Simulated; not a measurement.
All-electron atom: the curium ion Cm11+ in [Hg] 5f3 6p2. All-electron calculation, Dirac Kohn-Sham, BLYP, spin-unpolarised, spherical densities, finite nucleus; open shells fill j = l - 1/2 first; Fermi nuclear charge, rms radius 5.8153 fm. Program: a radial shooting solver on a logarithmic mesh with Libxc functionals.

Spin-orbit splittings of the eigenvalues, e(l+1/2) - e(l-1/2), with zeta = 2 splitting/(2l+1) and mean radii in bohr:

shell  occ.  splitting (eV)  zeta (eV)  <r> j=l-1/2  <r> j=l+1/2
2p        6            4740       3160      0.04254      0.05333
3p        6            1104      736.2       0.1292       0.1486
3d       10           218.5      87.41       0.1278       0.1334
4p        6           294.4      196.3       0.2960       0.3335
4d       10           53.39      21.36       0.3284       0.3394
4f       14           14.44      4.126       0.3245       0.3298
5p        6           74.73      49.82       0.6310       0.7069
5d       10           11.57      4.628       0.7708       0.7949
5f        3           2.046     0.5847       0.9820       0.9956
6p        2           18.78      12.52        1.300        1.435

The calculation behind this took 0.24 s of wall time on one thread (processor not recorded).
